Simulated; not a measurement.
Task: Charge is removed step by step from the 2p down level of neutral meitnerium, starting from [He] 2s2 2p(up 3, down 3) 3s2 3p6 3d10 4s2 4p6 4d10 4f14 5s2 5p6 5d10 5f14 6s2 6p6 6d7 7s2. Calculated with a radial shooting solver on a logarithmic mesh with Libxc functionals: scalar-relativistic Kohn-Sham, r2SCAN, spin-polarised, spherical densities, finite nucleus; open shells are filled with parallel spins first (spin-orbit coupling, left out, can overturn this in heavy ions); meta-GGA in the generalised Kohn-Sham scheme; Fermi nuclear charge, rms radius 6.02 fm (estimated from 0.836 A^(1/3) + 0.57 fm). At the starting occupation the eigenvalue is -27510 eV. Estimate the energy to remove one whole electron from this level, the eigenvalue at the end, and how far E(n) bends from a straight line.

Result: Delta-SCF 27613 eV; final eigenvalue -27887 eV; the deviation from the straight line is -47.226 eV at 0.5 electron removed, the largest on the grid computed. Slater's transition state (half an electron removed) gives 27699 eV. Integrating minus the eigenvalue over the occupation (Janak's theorem) gives 27699 eV. In this scalar-relativistic scheme the density is built from large components alone, so the theorem holds only approximately. The mean slope of the eigenvalue, de/dn, is 377 eV per electron.

Time and hardware: 9 timed runs behind this needed 0.33 to 0.39 s of wall time each (median 0.34 s), on one thread (processor not recorded).
